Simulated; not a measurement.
The gradient vanishes at this geometry of H4Si3.

```xyz
7

Si     0.7365    -0.0210    -0.0275
Si    -1.5574     0.0443     0.0578
Si     2.7170    -0.0773    -0.1008
H     -1.9627     0.6582     1.3454
H     -2.0471     0.8583    -1.0809
H     -2.0710    -1.3435    -0.0387
H      4.1845    -0.1191    -0.1554
```
Charge 0, spin multiplicity 1.

Q: Is this stationary point a minimum or a saddle point for PBE0/def2-TZVP, restricted? Give the evidence from the Hessian.

A: Saddle of order 2, 314i, 314i cm⁻¹. Harmonic wavenumbers (cm⁻¹): 314i, 314i, 175, 175, 370, 545, 545, 798, 866, 927, 927, 2234, 2250, 2250, 2315. The lowest imaginary mode moves mainly H7. Stepping along it and relaxing lowers the energy by 0.57 eV: the bonds are kept (that point against this one: Si–Si 2.08/2.35 against 1.98/2.30 Å; sorted bond angles differing by up to 64°), and the point group is then C1 (very flat minimum (lowest mode 17 cm⁻¹; its symmetry is not resolved)). Another start of this set ends 0.79 eV lower than the final point ([SiH]1=[SiH][SiH2]1; C2v).
